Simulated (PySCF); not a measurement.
Constitutional and geometric isomers with formula CH4S4. Gas-phase values, no solvent. One relaxed conformer stands for each flexible species; it need not be the lowest. Strings in code marks are SMILES.

The numbers are results of PBE0-D3(BJ)/def2-TZVP (PySCF), not measurements. Delta-SCF ions had no search for a lower state. Excitations are Tamm–Dancoff values on a coarser integration grid. The basis has no diffuse functions, so Rydberg states are missing or too high.

```tsv
species	HOMO–LUMO gap (eV)	HOMO (eV)	S1 excitation (TDA) (eV)	vertical ionisation energy (Delta-SCF) (eV)	S1 oscillator strength
`CSSSS`	5.63	-6.90	4.47	8.72	0.031
`SCSSS`	…	-6.93	4.50	8.78	0.002
`SSC(S)S`	…	-6.67	4.35	8.55	0.002
`SSCSS`	6.24	-7.14	4.80	…	0.004
`SC(S)(S)S`	…	-6.95	…	…	0.003
```

What belongs in the gaps?


- `SCSSS`, HOMO–LUMO gap (eV): 5.68
- `SSC(S)S`, HOMO–LUMO gap (eV): 5.70
- `SSCSS`, vertical ionisation energy (Delta-SCF) (eV): 8.99
- `SC(S)(S)S`, HOMO–LUMO gap (eV): 5.76
- `SC(S)(S)S`, S1 excitation (TDA) (eV): 4.32
- `SC(S)(S)S`, vertical ionisation energy (Delta-SCF) (eV): 8.82
